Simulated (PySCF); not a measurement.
## Inner-shell spinors of the heavy atoms in (Me)2Zr(OSiH2)2O

Cartesian coordinates in Å; atom numbers follow the order of the lines, from 1:
```xyz
18

Zr   -0.340    0.681   -0.020
C    -0.662    1.825   -1.901
C    -1.139    1.846    1.701
O     1.535    0.209    0.225
Si    2.335   -1.253    0.282
O     1.200   -2.458    0.137
Si   -0.442   -2.632   -0.053
O    -1.109   -1.107   -0.122
H    -1.736    1.860   -2.166
H    -0.325    2.872   -1.772
H    -0.124    1.413   -2.772
H    -0.554    2.774    1.848
H    -1.130    1.299    2.659
H    -2.185    2.150    1.505
H     3.287   -1.346   -0.857
H     3.029   -1.396    1.589
H    -0.989   -3.365    1.119
H    -0.708   -3.355   -1.324
```

Level of theory for the core levels: PBE0/pcSseg-1 (x2c-TZVPall-2c with s functions decontracted on Zr), isolated molecule, Gaussian nuclear model, structure from PBE0-D3(BJ)/def2-SVP (PySCF integrals, density fitting).

Spinor energies are not binding energies: they lack relaxation and carry the functional's self-interaction error, while the splittings of deep shells compare well with spectra.

Q: List the spinor energies −ε of Zr1 between 25 eV and 9 keV with their spin–orbit splittings (2c X2C, spin–orbit coupling included (SNSO)).

A: 
```tsv
shell	−ε (eV)	splitting (eV)
2s	2494.8	
2p1/2	2281.6	85.70
2p3/2	2195.9	
3s	416.7	
3p1/2	337.0	13.85
3p3/2	323.1	
3d3/2	182.64	2.47
3d5/2	180.17	
4s	57.91	
4p1/2	35.93	1.80
4p3/2	34.13
```

The PySCF run behind this (18 atoms in its input) took 14 min of wall time on one thread of AMD EPYC 7571, with a peak memory of 2 GiB. The host was shared, so the time is rough.
